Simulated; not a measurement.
Input (PBE0/def2-SVP):

Input:
```yaml
crystal:
  periodic: [false, false, false]
  atoms:
    - {symbol: Hf, position_ang: [-0.00656911, -0.00108817, 0.00273600]}
    - {symbol: H, position_ang: [0.91572553, -0.48238207, 1.55220429]}
    - {symbol: H, position_ang: [-0.26579710, 1.80843184, -0.37351045]}
    - {symbol: H, position_ang: [-0.17695233, -1.24770164, -1.37568614]}
basis:
  gaussian:
    orbitals: def2-SVP
hamiltonian:
  xc: {name: PBE0}
magnetization: {spin_polarized: true, initial_magnetization: 1}
```

End of the output:

```
integrals: 0.01 GiB planned
521 factors; their error is unknown
mean field: 0.13 GiB planned
mean field evaluation 1: about -1350.5195 eV, gradient 9.2e0 eV
mean field evaluation 2: about -1350.9405 eV, gradient 6.7e0 eV
mean field evaluation 4: about -1351.2661 eV, gradient 2.2e-1 eV
mean field evaluation 8: about -1351.3353 eV, gradient 1.3e-1 eV
mean field evaluation 16: about -1351.3354 eV, gradient 3.1e-5 eV
mean field -1351.33541320 eV, -49.6606604671 hartree, gradient 3.1e-5 eV, S^2 0.751422; 3 other end points of the search recorded, 0 dependent functions left out
reference -1351.33545545 eV, -49.6606620196 hartree; 8, 7 occupied and 39, 40 virtual orbitals, 521 factors
Total energy: -1351.33545545 eV, -49.6606620196 hartree
```

The spin state was set by rule; other spins were not relaxed.
